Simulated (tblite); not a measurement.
Record of a relaxation.

C₂H₈AlNO.
Bonds: C1–N2, N2–Al3, Al3–O4, O4–C5. Hydrogens: H6, H7, H8 on C1; H9 on N2; H10 on Al3; H11, H12, H13 on C5.

Computed with GFN2-xTB (tblite), gas phase: L-BFGS steps from a force-field or distance-geometry start until the largest atomic force falls under 0.01 eV/Å. 7 of its 101 geometries are shown.

Step 0: E = -447.0051 eV, largest atomic force 3.254 eV/Å
```
atom  x, y, z in Å  |  force x, y, z in eV/Å
C1     -2.405   -0.133   -0.534   -0.572   0.224   0.529
N2     -1.239   -0.915   -0.773    2.899  -0.739   1.281
Al3     0.156   -0.147    0.325   -0.388   1.559  -2.501
O4      1.565    0.572   -0.632   -1.972  -1.573   1.586
C5      2.692    0.400    0.205    0.172   1.260  -0.767
H6     -2.100    0.938   -0.547   -0.383  -0.640  -0.209
H7     -3.138   -0.372   -1.329    0.004   0.357   0.515
H8     -2.796   -0.339    0.482   -0.462   0.276  -0.503
H9     -1.349   -1.935   -0.600   -0.464   0.766  -0.390
H10    -0.281    0.719    1.616    0.429  -0.711  -0.330
H11     2.872    1.393    0.654    0.434  -0.390   0.031
H12     3.509    0.128   -0.487    0.030  -0.122   0.713
H13     2.511   -0.309    1.020    0.272  -0.268   0.046
```

Step 17: E = -448.3936 eV, largest atomic force 0.484 eV/Å
```
atom  x, y, z in Å  |  force x, y, z in eV/Å
C1     -2.633   -0.175   -0.506    0.209  -0.165  -0.096
N2     -1.347   -0.910   -0.538   -0.058   0.478   0.049
Al3     0.038   -0.037    0.221   -0.189  -0.059  -0.400
O4      1.641    0.240   -0.114    0.132   0.019   0.250
C5      2.989    0.445    0.245    0.047  -0.249   0.140
H6     -2.400    0.893   -0.562   -0.142  -0.082   0.068
H7     -3.286   -0.441   -1.341    0.222   0.011  -0.156
H8     -3.230   -0.343    0.398    0.266  -0.087   0.088
H9     -1.441   -1.829   -0.946   -0.109  -0.038   0.045
H10    -0.407    0.708    1.445   -0.097   0.192   0.279
H11     3.196    1.482    0.533   -0.251  -0.080  -0.159
H12     3.685    0.157   -0.547   -0.232   0.024  -0.185
H13     3.191   -0.189    1.110    0.202   0.036   0.078
```

Step 33: E = -448.6029 eV, largest atomic force 0.172 eV/Å
```
atom  x, y, z in Å  |  force x, y, z in eV/Å
C1     -2.631   -0.192   -0.558    0.077  -0.039  -0.037
N2     -1.285   -0.762   -0.656    0.050  -0.029   0.119
Al3    -0.021    0.047    0.338   -0.082  -0.017   0.045
O4      1.624    0.084    0.265    0.014   0.106  -0.062
C5      2.991    0.364    0.260    0.067   0.038  -0.039
H6     -2.529    0.889   -0.482   -0.037   0.057   0.096
H7     -3.238   -0.411   -1.439    0.090  -0.081  -0.099
H8     -3.171   -0.547    0.323   -0.081  -0.007   0.041
H9     -1.321   -1.745   -0.908   -0.013   0.072  -0.067
H10    -0.515    0.926    1.476   -0.045   0.044   0.007
H11     3.151    1.434    0.400   -0.002   0.075   0.059
H12     3.448    0.084   -0.689   -0.024  -0.138  -0.100
H13     3.493   -0.170    1.069   -0.013  -0.082   0.035
```

Step 50: E = -448.7062 eV, largest atomic force 0.234 eV/Å
```
atom  x, y, z in Å  |  force x, y, z in eV/Å
C1     -2.617   -0.279   -0.572    0.213  -0.016  -0.095
N2     -1.211   -0.644   -0.441    0.047  -0.062   0.021
Al3    -0.062    0.293    0.549   -0.090   0.049   0.016
O4      1.576    0.299    0.465    0.091  -0.003  -0.135
C5      2.946    0.286    0.193   -0.029  -0.071   0.049
H6     -2.715    0.753   -0.234   -0.141  -0.059   0.031
H7     -2.924   -0.345   -1.616   -0.117   0.084  -0.092
H8     -3.275   -0.916    0.022   -0.044  -0.033   0.070
H9     -1.011   -1.531   -0.890   -0.069  -0.051  -0.018
H10    -0.635    1.245    1.562    0.008   0.134   0.124
H11     3.346    1.301    0.242    0.013  -0.015   0.023
H12     3.122   -0.118   -0.806    0.059   0.017  -0.014
H13     3.457   -0.344    0.924    0.060   0.027   0.020
```

Step 67: E = -448.7427 eV, largest atomic force 0.096 eV/Å
```
atom  x, y, z in Å  |  force x, y, z in eV/Å
C1     -2.658   -0.313   -0.579    0.002  -0.008   0.017
N2     -1.239   -0.589   -0.393   -0.018   0.062   0.009
Al3    -0.056    0.382    0.535    0.004  -0.010  -0.001
O4      1.579    0.295    0.349    0.012   0.004  -0.005
C5      2.966    0.259    0.184   -0.013   0.004   0.017
H6     -2.893    0.647   -0.115    0.031  -0.086  -0.028
H7     -2.916   -0.256   -1.643    0.001   0.023   0.028
H8     -3.290   -1.079   -0.116    0.021   0.003   0.006
H9     -0.985   -1.472   -0.825   -0.033   0.007  -0.031
H10    -0.534    1.372    1.579    0.016   0.013  -0.038
H11     3.378    1.267    0.267    0.007   0.032   0.019
H12     3.226   -0.141   -0.800   -0.039  -0.027   0.013
H13     3.417   -0.371    0.955    0.009  -0.016  -0.006
```

Step 83: E = -448.7516 eV, largest atomic force 0.135 eV/Å
```
atom  x, y, z in Å  |  force x, y, z in eV/Å
C1     -2.672   -0.364   -0.556   -0.008  -0.025   0.006
N2     -1.234   -0.523   -0.396    0.017  -0.028  -0.009
Al3    -0.058    0.468    0.521   -0.002   0.020  -0.014
O4      1.573    0.313    0.373    0.021   0.009  -0.006
C5      2.954    0.220    0.202    0.021   0.008   0.007
H6     -3.004    0.482    0.038    0.013   0.124   0.053
H7     -2.935   -0.172   -1.601   -0.038  -0.008  -0.034
H8     -3.224   -1.244   -0.215    0.018  -0.083  -0.008
H9     -0.911   -1.334   -0.919   -0.007   0.043   0.015
H10    -0.467    1.562    1.484   -0.071  -0.017  -0.008
H11     3.406    1.212    0.276    0.004  -0.010   0.029
H12     3.183   -0.193   -0.783    0.028  -0.046   0.020
H13     3.384   -0.425    0.975    0.004   0.012  -0.052
```

Step 100: E = -448.7646 eV, largest atomic force 0.009 eV/Å
```
atom  x, y, z in Å  |  force x, y, z in eV/Å
C1     -2.673   -0.387   -0.488   -0.001   0.004  -0.004
N2     -1.222   -0.495   -0.518   -0.004   0.001   0.004
Al3    -0.053    0.510    0.390    0.003   0.000  -0.004
O4      1.583    0.347    0.314    0.000  -0.009   0.000
C5      2.971    0.205    0.249    0.000   0.003  -0.001
H6     -2.946    0.429    0.181    0.001   0.002   0.009
H7     -3.083   -0.169   -1.479    0.001   0.002  -0.007
H8     -3.141   -1.306   -0.117    0.005  -0.002   0.001
H9     -0.931   -1.242   -1.141    0.000  -0.007  -0.001
H10    -0.543    1.607    1.312   -0.001   0.000  -0.001
H11     3.451    1.180    0.361    0.005   0.000   0.003
H12     3.264   -0.224   -0.713   -0.006   0.002   0.001
H13     3.319   -0.455    1.048   -0.004   0.004  -0.001
```

**Question.** Summarise the path.

**Answer.** The energy falls by 40.58 kcal/mol from step 0 to step 100; nine tenths of that is first reached at step 31. It falls at every step. The largest force goes from 3.254 to 0.009 eV/Å. Among the bonds Al3–O4 changes most, from 1.849 to 1.647 Å; the atoms move by 0.789 Å rms after alignment.

The cost below is that of the whole relaxation. Time: 0.46 s of wall time. Hardware: an Arm Neoverse V1 with one thread, on a shared host.
